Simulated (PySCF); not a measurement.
H₆AlAsO₃, singlet, at a GFN2-xTB geometry (such geometries of metal compounds can be far from the true shape), with bond 3-2 at 2.4 times its length; CASSCF(4,3)/STO-3G in PySCF.

Input for PySCF:
```python
from pyscf import gto, scf, mcscf
import numpy

mol = gto.M(
    atom='''
Al    0.13680415    0.56242114    1.02554493
O     1.79650056    0.54686282    0.99106345
H     3.92610053    0.76992933    1.72700509
O    -0.72942705   -0.48890971    1.97001999
H    -1.07849597   -0.92261577    2.73118549
O    -0.66037270    1.84074281    0.30285138
H    -1.03639951    2.70771406    0.31005814
As   -0.14382039   -0.66847180   -1.15070685
H     0.26313568   -2.01919139   -1.65680295
H     0.37439777   -0.02480576   -2.38818977
H    -1.49245937   -0.82238133   -1.76419312
''',
    basis='sto-3g',
    verbose=4,
)

mf = scf.RHF(mol)
mf.kernel()
mc = mcscf.CASSCF(mf, 3, 4)
mc.fix_spin_(ss=0.0)
mc.kernel()
occ = numpy.linalg.eigvalsh(mc.fcisolver.make_rdm1(mc.ci, mc.ncas, mc.nelecas))[::-1]
ss = mc.fcisolver.spin_square(mc.ci, mc.ncas, mc.nelecas)[0]
print('natural occupations', occ.round(4), ' <S^2>', round(ss, 4))
```

Output, abridged:

```
PySCF version 2.14.0

[INPUT] verbose = 4
[INPUT] num. atoms = 11
[INPUT] num. electrons = 76
[INPUT] charge = 0
[INPUT] spin (= nelec alpha-beta = 2S) = 0
[INPUT] symmetry False subgroup None
[INPUT] Mole.unit = angstrom
[INPUT] Symbol           X                Y                Z      unit          X                Y                Z       unit  Magmom
[...]
nuclear repulsion = 450.038413441838
number of shells = 28
number of NR pGTOs = 144
number of NR cGTOs = 48
basis = sto-3g
ecp = {}

******** <class 'pyscf.scf.hf.RHF'> ********
method = RHF
initial guess = minao
damping factor = 0
level_shift factor = 0
DIIS = <class 'pyscf.scf.diis.CDIIS'>
diis_start_cycle = 1
diis_space = 8
diis_damp = 0
SCF conv_tol = 1e-09
SCF conv_tol_grad = None
SCF max_cycles = 50
direct_scf = True
direct_scf_tol = 1e-13
Set gradient conv threshold to 3.16228e-05
Initial guess from minao.
init E= -2669.9467564813
[...]
cycle= 1 E= -2672.39362282143  delta_E= -2.45  |g|= 0.887  |ddm|= 3.84
[...]
cycle= 2 E= -2672.42972992696  delta_E= -0.0361  |g|= 0.891  |ddm|= 3.28
[...]
cycle= 3 E= -2672.85660392712  delta_E= -0.427  |g|= 0.393  |ddm|= 2.64
[...]
cycle= 4 E= -2672.94333228666  delta_E= -0.0867  |g|= 0.189  |ddm|= 1.12
[...]
cycle= 5 E= -2672.96247286791  delta_E= -0.0191  |g|= 0.0686  |ddm|= 0.288
[...]
cycle= 6 E= -2672.96810156885  delta_E= -0.00563  |g|= 0.027  |ddm|= 0.232
[...]
cycle= 7 E= -2672.97100003136  delta_E= -0.0029  |g|= 0.0344  |ddm|= 0.203
[...]
cycle= 8 E= -2672.97328443706  delta_E= -0.00228  |g|= 0.028  |ddm|= 0.158
[...]
cycle= 9 E= -2672.97601461846  delta_E= -0.00273  |g|= 0.0602  |ddm|= 0.518
[...]
cycle= 10 E= -2672.97748018007  delta_E= -0.00147  |g|= 0.028  |ddm|= 0.0773
[...]
cycle= 11 E= -2672.97876256579  delta_E= -0.00128  |g|= 0.0311  |ddm|= 0.241
[...]
cycle= 12 E= -2672.98004827968  delta_E= -0.00129  |g|= 0.00803  |ddm|= 0.197
[...]
cycle= 13 E= -2672.98049359798  delta_E= -0.000445  |g|= 0.0117  |ddm|= 0.221
[...]
cycle= 14 E= -2672.98048520548  delta_E= 8.39e-06  |g|= 0.0148  |ddm|= 0.0359
[...]
cycle= 15 E= -2672.98060088813  delta_E= -0.000116  |g|= 0.00895  |ddm|= 0.054
[...]
cycle= 16 E= -2672.98065360812  delta_E= -5.27e-05  |g|= 0.00237  |ddm|= 0.0223
[...]
cycle= 17 E= -2672.98065779857  delta_E= -4.19e-06  |g|= 0.00102  |ddm|= 0.0179
[...]
cycle= 18 E= -2672.98065855823  delta_E= -7.6e-07  |g|= 0.000319  |ddm|= 0.00578
[...]
cycle= 19 E= -2672.9806586031  delta_E= -4.49e-08  |g|= 0.000257  |ddm|= 0.00157
[...]
cycle= 20 E= -2672.98065863165  delta_E= -2.85e-08  |g|= 0.000161  |ddm|= 0.000641
[...]
cycle= 21 E= -2672.98065864836  delta_E= -1.67e-08  |g|= 4.89e-06  |ddm|= 0.000418
[...]
cycle= 22 E= -2672.98065864848  delta_E= -1.21e-10  |g|= 1.05e-06  |ddm|= 0.000132
[...]
Extra cycle  E= -2672.98065864848  delta_E= -3.18e-12  |g|= 1.26e-06  |ddm|= 3.92e-06
converged SCF energy = -2672.98065864848

******** <class 'pyscf.mcscf.mc1step.CASSCF'> ********
CAS (2e+2e, 3o), ncore = 36, nvir = 9
max_cycle_macro = 50
max_cycle_micro = 4
conv_tol = 1e-07
conv_tol_grad = None
orbital rotation max_stepsize = 0.02
orbital rotation threshold for CI restart = 0.01
augmented hessian ah_max_cycle = 30
augmented hessian ah_conv_tol = 1e-12
augmented hessian ah_linear dependence = 1e-14
augmented hessian ah_level shift = 1e-08
augmented hessian ah_start_tol = 2.5
augmented hessian ah_start_cycle = 3
augmented hessian ah_grad_trust_region = 3
kf_trust_region = 3
kf_interval = 4
ci_response_space = 4
ci_grad_trust_region = 3
with_dep4 0
natorb = False
canonicalization = True
sorting_mo_energy = False
ao2mo_level = 2
internal_rotation = False
******** <class 'pyscf.fci.addons.SpinPenaltyFCISolver'> ********
max. cycles = 50
conv_tol = 1e-08
davidson only = True
linear dependence = 1e-12
level shift = 0.001
max iter space = 12
nroots = 1
pspace_size = 400
spin = None
CASCI E = -2673.17795806069  S^2 = 0.0000000
Set conv_tol_grad to 0.000316228
macro iter   1 ( 21 JK    4 micro), CASSCF E = -2673.21221375827  dE = -3.42556976e-02  S^2 = 0.0000000
               |grad[o]|=0.114  |grad[c]|=0.0312  |ddm|=0.164  |maxRot[o]|=0.186
macro iter   2 ( 21 JK    4 micro), CASSCF E = -2673.21384247547  dE = -1.62871720e-03  S^2 = 0.0000000
               |grad[o]|=0.0693  |grad[c]|=0.0045  |ddm|=0.0109  |maxRot[o]|=0.305
macro iter   3 ( 12 JK    3 micro), CASSCF E = -2673.21406756200  dE = -2.25086521e-04  S^2 = 0.0000000
               |grad[o]|=0.0314  |grad[c]|=0.0299  |ddm|=0.00471  |maxRot[o]|=0.119
macro iter   4 ( 21 JK    4 micro), CASSCF E = -2673.21418310208  dE = -1.15540084e-04  S^2 = 0.0000000
               |grad[o]|=0.0264  |grad[c]|=0.0208  |ddm|=0.00332  |maxRot[o]|=0.159
macro iter   5 ( 21 JK    4 micro), CASSCF E = -2673.21428928872  dE = -1.06186644e-04  S^2 = 0.0000000
               |grad[o]|=0.0217  |grad[c]|=0.0237  |ddm|=0.00268  |maxRot[o]|=0.167
macro iter   6 ( 21 JK    4 micro), CASSCF E = -2673.21431944786  dE = -3.01591331e-05  S^2 = 0.0000000
               |grad[o]|=0.0175  |grad[c]|=0.105  |ddm|=0.000928  |maxRot[o]|=0.314
macro iter   7 ( 21 JK    4 micro), CASSCF E = -2673.21445202346  dE = -1.32575605e-04  S^2 = 0.0000000
               |grad[o]|=0.0178  |grad[c]|=0.027  |ddm|=0.00267  |maxRot[o]|=0.183
macro iter   8 ( 21 JK    4 micro), CASSCF E = -2673.21494085253  dE = -4.88829065e-04  S^2 = 0.0000000
               |grad[o]|=0.0122  |grad[c]|=0.00455  |ddm|=0.0109  |maxRot[o]|=0.0629
macro iter   9 ( 21 JK    4 micro), CASSCF E = -2673.21507066540  dE = -1.29812875e-04  S^2 = 0.0000000
               |grad[o]|=0.00703  |grad[c]|=0.0136  |ddm|=0.00525  |maxRot[o]|=0.0573
macro iter  10 ( 21 JK    4 micro), CASSCF E = -2673.21511808220  dE = -4.74168005e-05  S^2 = 0.0000000
               |grad[o]|=0.00444  |grad[c]|=0.0164  |ddm|=0.00328  |maxRot[o]|=0.0349
macro iter  11 ( 21 JK    4 micro), CASSCF E = -2673.21515892531  dE = -4.08431065e-05  S^2 = 0.0000000
               |grad[o]|=0.00304  |grad[c]|=0.00145  |ddm|=0.0037  |maxRot[o]|=0.101
[...]
               |grad[o]|=0.00113  |grad[c]|=0.0491  |ddm|=0.000332  |maxRot[o]|=0.0699
macro iter  22 (  7 JK    2 micro), CASSCF E = -2673.21519442174  dE = -2.54997667e-06  S^2 = 0.0000000
               |grad[o]|=0.00167  |grad[c]|=0.0516  |ddm|=0.000272  |maxRot[o]|=0.0699
macro iter  23 (  7 JK    2 micro), CASSCF E = -2673.21519698259  dE = -2.56085013e-06  S^2 = 0.0000000
               |grad[o]|=0.00223  |grad[c]|=0.0496  |ddm|=0.000264  |maxRot[o]|=0.0699
macro iter  24 (  7 JK    2 micro), CASSCF E = -2673.21519971963  dE = -2.73703972e-06  S^2 = 0.0000000
               |grad[o]|=0.00285  |grad[c]|=0.0431  |ddm|=0.000305  |maxRot[o]|=0.0699
macro iter  25 (  7 JK    2 micro), CASSCF E = -2673.21520277038  dE = -3.05075400e-06  S^2 = 0.0000000
               |grad[o]|=0.00355  |grad[c]|=0.0333  |ddm|=0.000411  |maxRot[o]|=0.0699
macro iter  26 (  7 JK    2 micro), CASSCF E = -2673.21520626654  dE = -3.49615630e-06  S^2 = 0.0000000
               |grad[o]|=0.00439  |grad[c]|=0.0219  |ddm|=0.000613  |maxRot[o]|=0.0699
macro iter  27 (  7 JK    2 micro), CASSCF E = -2673.21521035619  dE = -4.08965207e-06  S^2 = 0.0000000
               |grad[o]|=0.00539  |grad[c]|=0.0107  |ddm|=0.00102  |maxRot[o]|=0.0699
macro iter  28 (  7 JK    2 micro), CASSCF E = -2673.21521520719  dE = -4.85100099e-06  S^2 = 0.0000000
               |grad[o]|=0.00655  |grad[c]|=0.00173  |ddm|=0.00171  |maxRot[o]|=0.0699
macro iter  29 ( 17 JK    4 micro), CASSCF E = -2673.21521376673  dE =  1.44046271e-06  S^2 = 0.0000000
               |grad[o]|=0.00734  |grad[c]|=0.00337  |ddm|=0.00122  |maxRot[o]|=0.0959
macro iter  30 ( 19 JK    4 micro), CASSCF E = -2673.21521797897  dE = -4.21223740e-06  S^2 = 0.0000000
               |grad[o]|=0.00399  |grad[c]|=0.000133  |ddm|=0.00123  |maxRot[o]|=0.0703
macro iter  31 (  7 JK    2 micro), CASSCF E = -2673.21522029458  dE = -2.31561080e-06  S^2 = 0.0000000
               |grad[o]|=0.00185  |grad[c]|=0.00097  |ddm|=0.000665  |maxRot[o]|=0.0381
macro iter  32 (  7 JK    2 micro), CASSCF E = -2673.21522303150  dE = -2.73692058e-06  S^2 = 0.0000000
               |grad[o]|=0.00168  |grad[c]|=0.00338  |ddm|=0.000698  |maxRot[o]|=0.0517
macro iter  33 (  7 JK    2 micro), CASSCF E = -2673.21522588088  dE = -2.84938187e-06  S^2 = 0.0000000
               |grad[o]|=0.0014  |grad[c]|=0.00629  |ddm|=0.000889  |maxRot[o]|=0.0601
macro iter  34 (  7 JK    2 micro), CASSCF E = -2673.21522848880  dE = -2.60791830e-06  S^2 = 0.0000000
               |grad[o]|=0.000783  |grad[c]|=0.00853  |ddm|=0.00102  |maxRot[o]|=0.0648
macro iter  35 (  7 JK    2 micro), CASSCF E = -2673.21523053450  dE = -2.04569960e-06  S^2 = 0.0000000
               |grad[o]|=0.000514  |grad[c]|=0.00917  |ddm|=0.00121  |maxRot[o]|=0.0672
macro iter  36 (  7 JK    2 micro), CASSCF E = -2673.21523168130  dE = -1.14680324e-06  S^2 = 0.0000000
               |grad[o]|=0.000664  |grad[c]|=0.00753  |ddm|=0.00131  |maxRot[o]|=0.0642
macro iter  37 (  7 JK    2 micro), CASSCF E = -2673.21523203889  dE = -3.57588760e-07  S^2 = 0.0000000
               |grad[o]|=0.000902  |grad[c]|=0.00166  |ddm|=0.000473  |maxRot[o]|=0.0444
macro iter  38 (  7 JK    2 micro), CASSCF E = -2673.21523244787  dE = -4.08973392e-07  S^2 = 0.0000000
               |grad[o]|=0.00107  |grad[c]|=0.000608  |ddm|=0.000393  |maxRot[o]|=0.0579
macro iter  39 (  7 JK    2 micro), CASSCF E = -2673.21523286105  dE = -4.13186626e-07  S^2 = 0.0000000
               |grad[o]|=0.0012  |grad[c]|=0.00187  |ddm|=0.000177  |maxRot[o]|=0.0697
macro iter  40 (  7 JK    2 micro), CASSCF E = -2673.21523327008  dE = -4.09028871e-07  S^2 = 0.0000000
               |grad[o]|=0.00121  |grad[c]|=0.0041  |ddm|=7.35e-05  |maxRot[o]|=0.0698
macro iter  41 ( 17 JK    4 micro), CASSCF E = -2673.21523136353  dE =  1.90654691e-06  S^2 = 0.0000000
               |grad[o]|=0.00121  |grad[c]|=0.022  |ddm|=0.000288  |maxRot[o]|=0.0879
macro iter  42 (  7 JK    2 micro), CASSCF E = -2673.21523223570  dE = -8.72165401e-07  S^2 = 0.0000000
               |grad[o]|=0.00124  |grad[c]|=0.000752  |ddm|=8.89e-05  |maxRot[o]|=0.021
macro iter  43 (  7 JK    2 micro), CASSCF E = -2673.21523330508  dE = -1.06938205e-06  S^2 = 0.0000000
               |grad[o]|=0.00102  |grad[c]|=0.00299  |ddm|=0.000188  |maxRot[o]|=0.0383
macro iter  44 (  7 JK    2 micro), CASSCF E = -2673.21523426558  dE = -9.60498255e-07  S^2 = 0.0000000
               |grad[o]|=0.00094  |grad[c]|=0.0071  |ddm|=0.000293  |maxRot[o]|=0.0517
macro iter  45 (  7 JK    2 micro), CASSCF E = -2673.21523547360  dE = -1.20801815e-06  S^2 = 0.0000000
               |grad[o]|=0.00101  |grad[c]|=0.0125  |ddm|=0.00045  |maxRot[o]|=0.0601
macro iter  46 (  7 JK    2 micro), CASSCF E = -2673.21523735205  dE = -1.87844944e-06  S^2 = 0.0000000
               |grad[o]|=0.00118  |grad[c]|=0.0172  |ddm|=0.000783  |maxRot[o]|=0.0647
macro iter  47 (  7 JK    2 micro), CASSCF E = -2673.21523945375  dE = -2.10169947e-06  S^2 = 0.0000000
               |grad[o]|=0.00129  |grad[c]|=0.0146  |ddm|=0.00141  |maxRot[o]|= 0.06
macro iter  48 ( 17 JK    4 micro), CASSCF E = -2673.21523671842  dE =  2.73532805e-06  S^2 = 0.0000000
               |grad[o]|=0.00132  |grad[c]|=0.0369  |ddm|=0.00185  |maxRot[o]|=0.103
macro iter  49 ( 21 JK    4 micro), CASSCF E = -2673.21524055677  dE = -3.83835049e-06  S^2 = 0.0000000
               |grad[o]|=0.00213  |grad[c]|=0.00185  |ddm|=0.00101  |maxRot[o]|=0.0549
macro iter  50 (  7 JK    2 micro), CASSCF E = -2673.21524254691  dE = -1.99013630e-06  S^2 = 0.0000000
               |grad[o]|=0.00171  |grad[c]|=0.00411  |ddm|=0.000345  |maxRot[o]|=0.0315
1-step CASSCF not converged,  50 macro (566 JK 134 micro) steps
CASSCF canonicalization
Density matrix diagonal elements [1.99591714 1.11766681 0.88641605]
CASSCF energy = -2673.21524254691
CASCI E = -2673.21524254691  E(CI) = -5.24448873818756  S^2 = 0.0000000
natural occupations [2.     1.116  0.8841]  <S^2> 0.0
```

Convergence was not reached.
